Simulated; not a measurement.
Reactions of `C[CH2][Al]([OH])[F]`.

Isolated molecules relaxed with PBE0-D4/def2-TZVP; ΔE leaves out vibrations. CCSD(T)/CBS adds triple-zeta CCSD(T) − MP2 to the extrapolated MP2 energy (def2 sets, frozen cores). This one scheme is used for every species, atoms too. Open shells (•) are unrestricted, without spin–orbit coupling. Spin–orbit coupling would lower the free atoms: a little for Al, C, F, O. def2 core potentials past Kr. Bonds to Te are less sure, by a few kJ/mol each and by 10 to 20 or more in all where they break to atoms, as the def2 sets lack core-valence functions. One conformer a species, not always the lowest. Close contacts that the SMILES don't draw, and that count in the energies: Cl···Al 2.59 Å in `[OH][Al]([F])[CH2]Cl`.

**Question.** Order these by ΔE at CCSD(T)/CBS, lowest first. (Estimate.)
A. `C[CH2][Al]([OH])[F]` + H–F → `[OH][Al]([F])[F]` + ethane
B. `C[CH2][Al]([OH])[F]` + `COCS` → `COCSC` + `[CH3][Al]([OH])[F]`
C. `C[CH2][Al]([OH])[F]` + HCl → `[OH][Al]([F])[CH2]Cl` + CH₄
D. `C[CH2][Al]([OH])[F]` → Al• + 2 C• + F• + 6 H• + O•
E. `C[CH2][Al]([OH])[F]` + `BO` → `B[O][Al]([OH])[F]` + ethane
F. `C[CH2][Al]([OH])[F]` + NH₃ → `C[CH2][Al]([NH2])[OH]` + H–F
G. `C[CH2][Al]([OH])[F]` + H₂Te → `[OH][Al]([F])[TeH]` + ethane
H. `C[CH2][Al]([OH])[F]` + SiH₄ → `C[CH2][Al]([F])[SiH3]` + H₂O

**Answer.** A (-43.6 kcal/mol), E (-32.2 kcal/mol), G (-29.3 kcal/mol), B (-4.1 kcal/mol), C (+2.8 kcal/mol), F (+24.1 kcal/mol), H (+32.7 kcal/mol), D (+1037.7 kcal/mol).

Largest T1 diagnostic: 0.018, for Al•.

Wall times of runs on species here (2 to 13 atoms): PBE0-D4/def2-TZVP relaxation (19 runs), 0.65 to 87 s each; PBE0-D4/def2-TZVP vibrational analysis (17 runs), 0.8 s to 3.2 min each. They ran on 2 to 4 threads of various AMD EPYC and Arm Neoverse processors (where recorded). Some hosts were shared, and the program was a development build.
